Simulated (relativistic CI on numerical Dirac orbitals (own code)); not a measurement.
Method of calculation: Dirac-Coulomb-Breit CI, orbitals from a KLI potential per configuration, a model potential for QED, unscaled Slater integrals (own radial code, finite nucleus).

The strongest absorption lines from the ground level of an ion, among the configurations computed and to levels below about 1610 eV (vacuum wavelength in nm, gf): 0.82714 (0.82), 0.82727 (1.7), 0.82959 (0.87), 2.1191 (4.5), 2.1503 (4.8), 2.1529 (7), 2.7289 (1.6), 2.7312 (1.2).

(1) Which ion is it?
A. Db60+
B. Rg68+
C. Ts72+
D. Rg66+

Results:

(1) D. Rg66+ has 45 electrons and the ground level 4s²4p⁶4d⁹ ²D5/2; the strongest line goes to 4s²4p⁶4d⁸4f ²F°7/2. The pattern of lines fixes the number of electrons, and along that sequence the line energies rise steadily with the charge (about as its square where n changes within one kind of shell, about linearly where n is kept but much faster in heavy ions where fine structure, which grows about as Z⁴, sets the gap, and irregularly where shells cross), which fixes Z. Configurations outside the model, such as inner-shell arrays, can give stronger lines. At this charge energies of transitions that change n are usually good to better than 1 %, and those within a shell (Δn = 0) to a few per cent.

LS names give the leading component of a level, which can be under half, so a name can repeat, a term be missing and a line seem to break the LS rules.

Run time: the calculation behind this took 1.4 s on one thread of Intel Xeon 6975P-C (Granite Rapids). The host was shared, so the time is rough.
